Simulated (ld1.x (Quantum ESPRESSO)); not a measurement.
# Scattering properties, PAW potential for Tm (Z = 69)

- Element: thulium (Tm)
- Generator: ld1.x (Quantum ESPRESSO) 7.5
- Type: PAW
- Functional: PBE
- Relativity: fully relativistic
- Frozen core: [Kr] 4d10
- Valence charge: 23
- Reference configuration: 4f13 5s2 5p6 5d0 6s2 6p0
- Partial waves: 5s (bound): rcut 1.60, rcutus 1.80 bohr; 6s (bound): rcut 1.60, rcutus 1.80 bohr; 5p (bound): rcut 2.15, rcutus 2.85 bohr; 6p (bound, empty): rcut 2.15, rcutus 2.85 bohr; 5d (bound, empty): rcut 4.10, rcutus 4.50 bohr; 5d channel at 0.5 Ry: rcut 4.10, rcutus 4.50 bohr; 4f (bound): rcut 0.55, rcutus 0.70 bohr; 4f channel at 1.5 Ry: rcut 0.55, rcutus 0.70 bohr
- Local potential: all-electron potential smoothed inside 0.90 bohr (lloc = -2)
- Core correction: Bessel-smoothed model core inside 0.45 bohr
- Augmentation charge: BESSEL, radius 0.60 bohr

Open shells are filled in proportion to 2j + 1 (rel_dist='average').

The phase is arctan(r·u′/u) with u = r·R(r), unwrapped; energies in Ry, scanned from -6 to 5 Ry. A pole is an energy at which the radial function vanishes at the test radius. The pseudo phase is shifted by a multiple of π to meet the all-electron one at the reference energy, and phase errors are pseudo minus all-electron; the curves can meet again beyond the range given. Levels narrower than the energy grid can be missing from the lists of poles.

| channel | radius (bohr) | reference energy (Ry) | poles, all-electron | poles, pseudo | unbroken range about the reference energy with phases within 0.05 rad | phase error 1 Ry above the reference energy (rad) |
| --- | --- | --- | --- | --- | --- | --- |
| s | 4.88 | -0.29 | -0.01, 2.16 | -0.01, 2.18 | below 2.9 | +0.001 |
| p1/2 | 4.88 | -0.10 | 0.43, 2.74 | -0.82, 0.34, 1.54 | -0.8 to 0.4 | -2.168 |
| d3/2 | 4.88 | -0.07 | 0.06, 1.53, 4.17 | 0.06, 1.32, 2.45 | below 1.2 | -0.028 |
| d5/2 | 4.88 | -0.05 | 0.09, 1.57, 4.23 | 0.39, 0.59, 4.65 | -0.1 to 0.0 | -0.698 |
| f7/2 | 4.88 | -0.19 | 1.32, 3.32 | 1.32, 3.32 | the whole range | +0.000 |

The ghost test of this file was not conclusive.

Phases in the d3/2 channel:

```
E (Ry)  all-electron   pseudo
 -6.00         1.487    1.487
 -5.48         1.483    1.483
 -4.96         1.478    1.478
 -4.44         1.473    1.473
 -3.92         1.467    1.467
 -3.40         1.459    1.459
 -2.88         1.449    1.449
 -2.36         1.436    1.436
 -1.84         1.418    1.418
 -1.32         1.390    1.389
 -0.80         1.334    1.333
 -0.28         1.097    1.095
  0.24        -1.819   -1.820
  0.76        -3.995   -4.020
  1.28        -4.640   -4.694
  1.80        -4.774   -7.072
  2.32        -4.957   -7.826
  2.84        -7.152   -7.934
  3.36        -7.730   -8.226
  3.88        -7.823  -10.741
  4.40        -7.876  -10.927
  4.92        -7.934  -10.985
```

The run behind this took 3.4 s (wall time) on one thread (processor not recorded).
